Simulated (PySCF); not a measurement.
A series of derivatives of C=CCC

Parent skeleton `[CH2:1]=[CH:2][CH2:3][CH3:4]`; one hydrogen on atom 1 is replaced by X. Hydrogens on one atom are averaged.

Averaged over atoms made equivalent by symmetry, fast rotation or ring inversion, gas phase, non-relativistic, one conformer. Structure optimised with GFN2-xTB; σ from GIAO-PBE0/pcSseg-1; PySCF 2.14.

Shifts are taken against calculated references (same method and geometry level): TMS for ¹³C (σref 186.93) and ¹H (σref 31.72).

Parent (X = H): C1 120.2, C2 150.2, C3 34.1, C4 17.4, H(C1) 5.29, H(C2) 6.15, H(C3) 2.13, H(C4) 1.06 ppm. Effects are Δδ = δ(X) − δ(H), positive for deshielding.

Known members:
```
      X    C1    C2    C3    C4  H(C1)  H(C2)  H(C3)  H(C4)
ethynyl  -6.4  +8.3  -4.5  -1.5  +0.39  +0.15  +0.45  +0.02
```

Four more derivatives gave (Δδ, ppm):
```
compound     C1     C2     C3    C4  H(C1)  H(C2)  H(C3)  H(C4)
       1   +8.5  -37.7  -10.6  -0.1  +1.81  -1.14  -0.19  -0.05
       2  +18.5   -6.9   -2.1  +0.1  +0.76  -0.29  -0.04  -0.01
       3  +23.6   +3.3   -6.0  -2.6  +1.29  -0.11  +0.62  +0.08
       4  +29.2  -20.4   -6.6  -4.3  +0.79  +0.56  -0.16  -0.09
```

Problem. Their substituents are CCl3, CH2OH, NHCOCH3, SO3-. Which is which?

Solution. 1: X = NHCOCH3 (CC/C=C\NC(C)=O); 2: X = CH2OH (CC/C=C/CO); 3: X = CCl3 (CC/C=C\C(Cl)(Cl)Cl); 4: X = SO3- (CC/C=C/S(=O)(=O)[O-]).

Cost: 6 timed runs behind this (PBE0/pcSseg-1 NMR shielding; inputs of 12 to 19 atoms) took 5.2 to 50 s of wall time each (median 25 s), on one thread of various Arm Neoverse and Intel Xeon processors (where recorded). Some hosts were shared with other jobs.
